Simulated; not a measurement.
Program: an electronic-structure code.

The input (input.yaml):

```yaml
crystal:
  periodic: [false, false, false]
  atoms:
    - { symbol: Ge, position_ang: [0.473227, 0.078284, -0.206252] }
    - { symbol: F, position_ang: [0.281657, 0.039922, 1.479341] }
    - { symbol: H, position_ang: [1.908212, -0.12369, -0.605671] }
    - { symbol: F, position_ang: [-0.131885, 1.561171, -0.750118] }
    - { symbol: F, position_ang: [-0.528723, -1.141529, -0.825942] }
    - { symbol: S, position_ang: [-3.345524, 0.032556, 1.224764] }
    - { symbol: H, position_ang: [-3.099934, -1.128638, 0.613974] }
    - { symbol: H, position_ang: [-2.470629, -0.190873, 2.207105] }
basis:
  gaussian: { orbitals: def2-SVP }
hamiltonian:
  xc: hf
neb:
  order_check: false
  images: 9
  f_tol: 0.05
  max_iterations: 8
  optimiser: lbfgs
  climbing: immediate
  final_atoms:
    - { symbol: Ge, position_ang: [0.473227, 0.078284, -0.206252] }
    - { symbol: F, position_ang: [0.281657, 0.039922, 1.479341] }
    - { symbol: H, position_ang: [1.908212, -0.12369, -0.605671] }
    - { symbol: F, position_ang: [-0.131885, 1.561171, -0.750118] }
    - { symbol: F, position_ang: [-0.528723, -1.141529, -0.825942] }
    - { symbol: S, position_ang: [-3.345524, 0.032556, 1.224764] }
    - { symbol: H, position_ang: [-3.099934, -1.128638, 0.613974] }
    - { symbol: H, position_ang: [-2.470629, -0.190873, 2.207105] }
  initial_path: idpp
```

Launched with:

```bash
$ dft run input.yaml --threads 2 --pin off --max-ram 3072MiB --backend cpu --events-out ev --progress --plain --runs-dir out
```

**Question.** What happens when this is run?

**Answer.** The input was rejected before any iteration.

```
Error: invalid value for `neb.final_atoms`: is identical to crystal.atoms — the two endpoints must differ for a path to exist
```

Cost: the run behind this (8 atoms in its input) lasted 0.02 s of wall time on 2 threads of AMD EPYC 9R45 (Zen 5). The host was shared, so the time is rough. The program was a development build.
